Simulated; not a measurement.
Reactions of `OB(O[SiH3])O[SiH3]`.

Gas-phase electronic energies from the program, PBE0-D4/def2-TZVP geometries. CCSD(T)/CBS is the MP2 limit (def2-TZVPP, def2-QZVPP) plus CCSD(T) − MP2 in def2-TZVPP, frozen cores. This one scheme is used for every species. DFT in def2-TZVPP. B3LYP here is the variant with VWN-RPA as its local correlation; programs differ in this. Elements past krypton have def2 core potentials. For Sn outer-core shells are correlated without core-valence functions, which leaves a few kJ/mol of doubt a bond. Each species was taken in one conformer, which may not be the lowest.

```csv
reaction,B3LYP-D4 (kJ/mol),PBE0-D4 (kJ/mol),r2SCAN-D4 (kJ/mol),ωB97X-V (kJ/mol),CCSD(T)/CBS(def2) (kJ/mol)
`OB(O[SiH3])O[SiH3]` + `[OH][Sn][F]` → `[F][Sn][O][SiH3]` + `OB(O)O[SiH3]`,-33,-34,-33,-36,-36
`OB(O[SiH3])O[SiH3]` + `CN[SiH2]Cl` → `CN[SiH]([SiH3])Cl` + `OB(O)O[SiH3]`,80,62,73,77,79
`OB(O[SiH3])O[SiH3]` + `F[SiH2]N[SiH3]` → `F[SiH2]N([SiH3])[SiH3]` + `OB(O)O[SiH3]`,28,20,24,24,22
`OB(O[SiH3])O[SiH3]` + `O=[CH][AlH][F]` → `O[B](O[SiH3])[AlH][F]` + `O=CO[SiH3]`,104,90,93,95,107
`OB(O[SiH3])O[SiH3]` + `[F][AlH2]` → `O[B](O[SiH3])[AlH][F]` + silanol,158,149,155,155,155
`OB(O[SiH3])O[SiH3]` + `C=C[SiH2]Cl` → `OB(Cl)O[SiH3]` + `C=C[SiH2]O[SiH3]`,22,25,21,21,21
`OB(O[SiH3])O[SiH3]` + `[NH2][Al]([OH])[SH]` → `[NH2][Al]([SH])[O][SiH3]` + `OB(O)O[SiH3]`,-34,-36,-37,-36,-36
`OB(O[SiH3])O[SiH3]` + `CO[SiH](Cl)O[SiH3]` → `[SiH3]O[SiH](Cl)O[SiH3]` + `COB(O)O[SiH3]`,-14,-15,-15,-15,-17
`OB(O[SiH3])O[SiH3]` + NH₃ → `NB(O)O[SiH3]` + silanol,30,26,27,26,28
`OB(O[SiH3])O[SiH3]` + `CCSS` → `CCSS[SiH3]` + `OB(O)O[SiH3]`,23,9,16,20,17
```

Largest T1 diagnostic: 0.018, for `[OH][Sn][F]`.

Wall times of runs on species here (4 to 13 atoms): PBE0-D4/def2-TZVPP single point (25 runs), 0.3 to 12 s each on 2 to 4 threads, plus one NVIDIA H100 GPU for 4 of the runs; PBE0-D4/def2-TZVP vibrational analysis (20 runs), 3 s to 9.5 min each on 2 to 4 threads, plus one NVIDIA H100 GPU for one of the runs. They ran on various AMD EPYC, Arm Neoverse and Intel Xeon processors (where recorded). Some hosts and some GPUs were shared with other jobs. The program was a development build.
